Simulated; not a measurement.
Species: Th+. Configuration: [Rn] 6d1 7s2. All-electron calculation, Dirac Kohn-Sham, PBE, spin-unpolarised, spherical densities, finite nucleus; open shells are shared between the two j in proportion to 2j + 1; Fermi nuclear charge, rms radius 5.7848 fm. Program: a radial shooting solver on a logarithmic mesh with Libxc functionals.

Radial electron density D(r) = 4 pi r^2 rho(r):

```
   r/bohr * D(r) (the largest magnitude, 172, reaches the edge; | marks zero)
 0.003176 |                        *
 0.003727 |                            *
 0.004373 |                                *
 0.005091 |                                    *
 0.005974 |                                       *
 0.007011 |                                         *
 0.008228 |                                           *
 0.009578 |                                           *
  0.01124 |                                          *
  0.01319 |                                         *
  0.01548 |                                       *
  0.01802 |                                      *
  0.02115 |                                      *
  0.02482 |                                         *
  0.02912 |                                              *
   0.0339 |                                                  *
  0.03978 |                                                      *
  0.04669 |                                                      *
  0.05479 |                                                   *
  0.06378 |                                              *
  0.07485 |                                            *
  0.08784 |                                             *
   0.1031 |                                                  *
     0.12 |                                                    *
   0.1408 |                                                 *
   0.1653 |                                         *
   0.1939 |                                 *
   0.2258 |                                *
   0.2649 |                                   *
   0.3109 |                                     *
   0.3648 |                                *
   0.4247 |                       *
   0.4984 |                *
   0.5849 |            *
   0.6864 |           *
   0.7991 |         *
   0.9377 |       *
      1.1 |    *
    1.291 |   *
    1.503 |  *
    1.764 | *
     2.07 | *
     2.43 |*
    2.828 |*
    3.319 *
    3.895 *
    4.571 *
    5.321 *
    6.245 *
    7.328 *
      8.6 *
    10.01 *
```

D(r) has 4 maxima, at r = 0.00920, 0.0434, 0.121, 0.301 bohr, and minima at 0.0186, 0.0767, 0.215 bohr, inside which lie 2.06, 10.92, 30.06 electrons.

Run time: the calculation behind this took 0.26 s on one thread (processor not recorded).
